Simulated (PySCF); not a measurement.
## Ionisation energy along the 18-electron series

Calculated with PySCF 2.14 and a two-component X2C-1e Hamiltonian (Gaussian nucleus, no Breit or QED terms), each ion in its own even-tempered basis scaled to its charge; GMP2 freezes 1s2 and drops the highest virtual spinors. Values in eV. NIST values: (m) measured, (s) semi-empirical, (t) theoretical.

| ion | configuration | GHF (spin-free) | GMP2 (spin-free) | GHF (screened spin-orbit) | GMP2 (screened spin-orbit) | NIST |
| --- | --- | --- | --- | --- | --- | --- |
| Bk⁷⁹⁺ | [Ar] | 11384.3 | 11385.5 | 11032.3 | 11033.5 | 11020 ± 140 (t) |
| Cf⁸⁰⁺ | [Ar] | 11674.0 | 11675.2 | 11305.0 | 11306.2 | 11300 ± 150 (t) |
| Es⁸¹⁺ | [Ar] | 11968.0 | 11969.3 | 11581.3 | 11582.6 | 11570 ± 160 (t) |

Between Z = 97 and Z = 99 the GMP2 (screened spin-orbit) value grows as Z to the power 2.38.
